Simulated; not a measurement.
Calculated with an electronic-structure code (gas phase, PBE0-D4/def2-TZVP geometries, no zero-point term in ΔE). CCSD(T)/CBS is the MP2 limit (def2-TZVPP, def2-QZVPP) plus CCSD(T) − MP2 in def2-TZVPP, frozen cores. Double bonds are as drawn, so ΔE can hold a change between cis and trans. Functionals use def2-TZVPP. def2 core potentials past Kr. For Br, I, In outer-core shells are correlated without core-valence functions, which leaves a few kJ/mol of doubt a bond. Scalar relativity is left out up to krypton. Each species was taken in one conformer, which may not be the lowest.

`[F][In]([F])[I]` + `CC/C=C\Br` → `[CH3][In]([F])[I]` + `FC/C=C/Br`  (formal exchange of groups at the In–F bond)

`[F][In]([F])[I]`:

Z-matrix (Å, degrees):
```
In
F 1 1.928
I 1 2.598 2 124.0
F 1 1.928 2 112.0 3 180.0
```

`CC/C=C\Br`:

```xyz
12

C    -1.221   -0.414   -1.009
C    -0.265   -0.696    0.146
C     0.956    0.151    0.080
C     1.360    1.072    0.939
Br    0.445    1.524    2.526
H    -2.091   -1.071   -0.962
H    -1.573    0.620   -0.978
H    -0.733   -0.571   -1.975
H     0.037   -1.749    0.115
H    -0.772   -0.539    1.101
H     1.596    0.018   -0.792
H     2.260    1.656    0.809
```

`[CH3][In]([F])[I]`:

```xyz
7

C    -0.390    0.347   -1.016
In    0.290   -0.248    0.910
F    -0.456    0.640    2.480
I     2.059   -2.069    1.643
H     0.458    0.710   -1.596
H    -0.827   -0.514   -1.521
H    -1.133    1.134   -0.899
```

`FC/C=C/Br`:

Cartesian coordinates in Å:
```
F 0.406 2.047 0.699
C -0.111 0.776 0.892
C 0.473 -0.170 -0.096
C -0.286 -0.843 -0.944
Br 0.387 -2.082 -2.180
H 0.143 0.477 1.915
H -1.199 0.831 0.797
H 1.551 -0.296 -0.090
H -1.363 -0.740 -0.992
```

Question: Is it downhill or uphill in electronic energy at CCSD(T)/CBS, and by how much? (Estimate.)

Answer: the program gave: Uphill: ΔE = +23.0 kcal/mol.

Question: What do these levels give: B97M-V, ωB97M-V, PBE, revPBE, r2SCANh, CAM-B3LYP, LC-ωPBE, RPA@PBE/def2-TZVPP, HF/def2-TZVPP, CCSD/def2-TZVPP, CCSD(T)/def2-TZVPP, MP2/def2-QZVPP? (Estimate.)

Answer: the program gave: B97M-V 23.9, ωB97M-V 21.4, PBE 20.2, revPBE 20.1, r2SCANh 21.5, CAM-B3LYP 20.9, LC-ωPBE 23.0, RPA@PBE/def2-TZVPP 20.4, HF/def2-TZVPP 21.7, CCSD/def2-TZVPP 21.0, CCSD(T)/def2-TZVPP 21.2, MP2/def2-QZVPP 23.6 kcal/mol.

Largest T1 diagnostic among the species: 0.015.

The D4 term adds +1.1 kcal/mol with B3LYP and +0.6 kcal/mol with PBE0; it sums over pairs of atoms, weighted by their polarisabilities, and B3LYP, whose exchange is more repulsive, gets the larger term. At CCSD(T), def2-SVP lies +1.7 kcal/mol from the extrapolated value and def2-TZVPP −1.8 kcal/mol.

B3LYP here is the variant with VWN-RPA as its local correlation; programs differ in this.

Wall times of runs on species here (4 to 12 atoms): LC-wPBE/def2-TZVPP single point (4 runs), 1.7 to 2.4 s each; CCSD(T)/def2-SVP single point (4 runs), 1.4 to 7 s each; B97M-V/def2-TZVPP single point (4 runs), 3.5 to 9 s each; MP2/def2-QZVPP single point (4 runs), 4.4 to 26 s each; PBE0-D4/def2-TZVP relaxation (4 runs), 10 to 31 s each; CCSD(T)/def2-TZVPP single point (4 runs), 13 s to 2.8 min each. They ran on 4 threads of various AMD EPYC and Intel Xeon processors (where recorded). Some hosts were shared with other jobs. The program was a development build.
